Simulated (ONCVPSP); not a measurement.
What one change does to a pseudopotential (americium, ONCV)

* Element: Am
* Generator: ONCVPSP 4.0.1
* Type: optimised norm-conserving Vanderbilt (ONCV)
* Functional: Wu-Cohen
* Relativity: fully relativistic
* Frozen core: [Xe] 4f14 5d10 5f6
* Valence charge: 11
* Reference configuration: 6s2 6p6 6d1 (charge +2)
* Partial waves: 6s: rc 1.95 bohr, ncon 4, nbas 8, qcut 5.3 1/bohr, 2 projectors, debl 1.7 Ha; 6p: rc 2.50 bohr, ncon 4, nbas 7, qcut 6.1 1/bohr, 3 projectors, debl 2.2 Ha; 6d: rc 4.00 bohr, ncon 3, nbas 8, qcut 4.2 1/bohr, 3 projectors, debl 2 Ha
* Local potential: polynomial inside 1.50 bohr (lpopt 5, dvloc0 0 Ha)
* Core correction: none

Open shells are filled in proportion to 2j + 1.

In the s channel the program set the typed energies aside and used -2.479, 0.250 Ha.

All-electron outer shells of the reference configuration (Wu-Cohen, scalar-relativistic, ld1.x):

```json
{"shell": "6p", "level (eV)": "-39.03", "outermost node (bohr)": "0.83", "outermost maximum (bohr)": "1.50"}
{"shell": "5f", "level (eV)": "-19.66", "outermost node (bohr)": "0.41", "outermost maximum (bohr)": "0.95"}
{"shell": "6d", "level (eV)": "-14.44", "outermost node (bohr)": "1.00", "outermost maximum (bohr)": "2.16"}
```

Change: scalar-relativistic. In the s channel the program set the typed energies aside and used -2.492, 0.250 Ha.

Cutoffs: the cutoffs (Ha) at which the residual kinetic energy of the hardest occupied pseudo-wave falls to 1 and 0.1 mHa per electron; they do not see the model core or the augmentation charge, which bear on the density cutoff. Errors are all-electron minus pseudo energies relative to the spin-unpolarised reference configuration.

Task: Predict the effect on cutoff, ghosts and configuration errors.

Result: The potential gets neither clearly harder nor softer (12 Ha and 18 Ha → 12 Ha and 18 Ha); of the 4 tests that both files solve, the error grows in 2 and shrinks in 1 by more than 15 % and 0.3 meV (median size 27.9 → 24.6 meV); neither file shows a bound ghost.

```csv
quantity,base,changed
"cutoff, loose",12 Ha,12 Ha
"cutoff, tight",18 Ha,18 Ha
loose cutoff by channel,"s 12 Ha, p 10 Ha, d 5.1 Ha","s 12 Ha, p 9.9 Ha, d 5.0 Ha"
bound ghosts,none,none
GHOST(+) flags under 300 eV,"s at 8.0 eV, d5/2 at 179.8 eV, p3/2 at 185.9 eV, d3/2 at 217.9 eV, p1/2 at 222.5 eV","s at 9.7 eV, d at 190.7 eV, p at 194.0 eV"
"error for 6s2 6p6 6d1 7s2, meV [ΔE -19.66 → -19.64 eV]",+76,+85
"error for 6s2 6p6 6d1 7s1, meV [ΔE -12.58 → -12.57 eV]",+25,+31
"error for 6s2 6p6 6d0, meV [ΔE 18.59 → 18.61 eV]",-13,-18
"error for 6s2 6p5 6d1 7s2, meV [ΔE 11.37 → 10.29 eV]",+30,+1.0
s: phases at 1.98 bohr within 0.05 rad from the reference energy up to (Ha; the scan ends near 5),to the end of the scan,to the end of the scan
```

The phases are scanned on a grid, which can step over a narrow ghost, so a range of agreement may be shorter than given.

Of two timed runs behind this, the shorter needed 10 s of wall time and the longer 16 s, on one thread (processor not recorded).
